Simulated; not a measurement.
Br$_{2}$H$_{2}$OSn (`[OH][SnH]([Br])[Br]`). The species carries charge 0 and has multiplicity 1. Sn: def2 effective core potential.

```xyz
6

O     1.415   -0.509   -0.555
Sn   -0.135    0.115    0.432
Br   -1.965   -1.500    0.114
Br   -0.878    2.247   -0.550
H     1.252   -0.627   -1.495
H     0.311    0.274    2.055
```

Question: List the harmonic frequencies (cm⁻¹, unscaled) at PBE0-D4/def2-TZVP. (Estimate.)

Answer: the program gave: 76, 108, 137, 190, 255, 274, 539, 552, 649, 874, 2004, 3882.

Question: Is this a minimum?

Answer: Yes, all 12 modes are real.

Question: Give the ideal-gas thermochemistry at 298.15 K and 1 bar (rigid rotor, harmonic oscillator; point group Cs, symmetry number 1).

Answer: Zero-point energy 57.1 kJ/mol; H(298) − E = 78.2 kJ/mol; entropy 378.7 J/(mol·K), of which translation 179.8, rotation 126.5, vibration 72.4; G(298) − E = -34.8 kJ/mol. Modes under 100 cm⁻¹ are hindered rotations or soft bends, so the harmonic entropy is rough.

Wall-clock times of runs on this molecule (6 atoms): PBE0-D4/def2-TZVP relaxation, 30 s; PBE0-D4/def2-TZVP vibrational analysis, 1.8 min. They ran on 4 threads of Arm Neoverse V2. The hosts were shared with other jobs. The program was a development build.
